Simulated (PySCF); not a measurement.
# 29Si chemical shifts

[PySCF 2.14: shieldings: GIAO PBE0/pcSseg-1; geometry: GFN2-xTB; relativity neglected; equivalent nuclei averaged; gas phase; a single conformation]

Shieldings were converted by a linear fit to measured shifts: 29Si: δ = 279.94 − 0.822σ (rms 8.9 ppm, 72 shifts, 25.8 ppm with the 6 outliers that the fit left out vs TMS, solution or neat liquid). A few per cent of atoms miss by over 2 rms, more outside the fitted compound classes.

Q: Give the 29Si shifts of `CO[SiH2]OC[C@H](F)[SiH3]`, `N[SiH2][SiH2]OC1CCCC1`, `CC[C@]1(OC)C[SiH2]N[SiH2]1`, `CC1=C(Cl)C=C[Si@H]1C1CC1`, `CCC1=C(Cl)[SiH2]C=CC=C1`, `CCO[Si@H](/C=C\[SiH3])NC`, `C=C(C)[Si@H](Cl)C1=C(Cl)CC1`.

A: 
| compound | environment | δ (ppm) |
| --- | --- | --- |
| [CH3:1][O:2][SiH2:3][O:4][CH2:5][C@H:6]([F:7])[SiH3:8] | Si3: silicon bonded to 2 O, 2 H | -29.7 |
| [CH3:1][O:2][SiH2:3][O:4][CH2:5][C@H:6]([F:7])[SiH3:8] | Si8: silicon bonded to C, 3 H | -67.6 |
| [NH2:1][SiH2:2][SiH2:3][O:4][CH:5]1[CH2:6][CH2:7][CH2:8][CH2:9]1 | Si3: silicon bonded to O, Si, 2 H | -32.6 |
| [NH2:1][SiH2:2][SiH2:3][O:4][CH:5]1[CH2:6][CH2:7][CH2:8][CH2:9]1 | Si2: silicon bonded to N, Si, 2 H | -52.8 |
| [CH3:1][CH2:2][C@:3]1([O:4][CH3:5])[CH2:6][SiH2:7][NH:8][SiH2:9]1 | Si9: silicon bonded to C, N, 2 H, in a 5-membered ring | -25.2 |
| [CH3:1][CH2:2][C@:3]1([O:4][CH3:5])[CH2:6][SiH2:7][NH:8][SiH2:9]1 | Si7: silicon bonded to C, N, 2 H, in a 5-membered ring | -27.3 |
| CC1=C(Cl)C=C[Si@H]1C1CC1 | silicon bonded to 3 C, H, in a 5-membered ring | -18.5 |
| CCC1=C(Cl)[SiH2]C=CC=C1 | silicon bonded to 2 C, 2 H, in a 7-membered ring | -49.0 |
| [CH3:1][CH2:2][O:3][Si@H:4](/[CH:5]=[CH:6]\[SiH3:7])[NH:8][CH3:9] | Si4: silicon bonded to C, N, O, H | -29.5 |
| [CH3:1][CH2:2][O:3][Si@H:4](/[CH:5]=[CH:6]\[SiH3:7])[NH:8][CH3:9] | Si7: silicon bonded to C, 3 H | -76.9 |
| C=C(C)[Si@H](Cl)C1=C(Cl)CC1 | silicon bonded to 2 C, Cl, H | -22.7 |

Time and hardware: 7 timed runs behind this (PBE0/pcSseg-1 NMR shielding; inputs of 19 to 24 atoms) took 65 s to 4.2 min of wall time each (median 2.2 min), on one thread of various Arm Neoverse and Intel Xeon processors. The hosts were shared with other jobs, which can slow a run.
